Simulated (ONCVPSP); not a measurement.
**calcium: ONCV pseudisation with PBE, scalar-relativistic reference atom.**

| Property | Result |
| --- | --- |
| Element | calcium |
| Generator | ONCVPSP 4.0.1 |
| Type | optimised norm-conserving Vanderbilt (ONCV) |
| Functional | PBE |
| Relativity | scalar-relativistic |
| Frozen core | [Ne] |
| Valence charge | 10 |
| Reference configuration | 3s2 3p6 4s1.75 4p0.25 |
| Partial waves | 3s+4s: rc 2.10 bohr, ncon 4, nbas 8, qcut 5.7 1/bohr, 2 projectors; 3p+4p: rc 1.80 bohr, ncon 3, nbas 7, qcut 9.6 1/bohr, 2 projectors; d scattering state at 0.05 Ha: rc 1.70 bohr, ncon 4, nbas 8, qcut 5.9 1/bohr, 2 projectors, debl 0.4 Ha |
| Local potential | polynomial inside 1.40 bohr (lpopt 5, dvloc0 0 Ha) |
| Core correction | none |

In the d channel the program set the typed energies aside and used -0.082, 0.318 Ha.

All-electron outer shells of the reference configuration (PBE, scalar-relativistic, ld1.x):

| shell | level (eV) | outermost node (bohr) | outermost maximum (bohr) |
| --- | --- | --- | --- |
| 2p | -335.10 | – | 0.25 |
| 3s | -47.44 | 0.45 | 0.99 |
| 3p | -28.36 | 0.42 | 1.04 |
| 4s | -3.94 | 1.43 | 3.38 |
| 4p | -1.55 | 1.62 | 4.34 |

Calculated quality:

- Cutoffs needed: 14 Ha and 21 Ha (the cutoffs (Ha) at which the residual kinetic energy of the hardest occupied pseudo-wave falls to 1 and 0.1 mHa per electron) The cutoffs count occupied waves only; projector 1 of the d channel, the hardest unoccupied one, needs 46 Ha at the loose tolerance.
- Ghost test: no bound ghost flagged; no localised positive-energy state flagged
- Largest excitation error: -1.9 meV (all-electron minus pseudo) for 3s2 3p6 4s0 4p0, out of 4 test configurations

Generation and tests took about 3.4 s on one core of a shared server CPU.
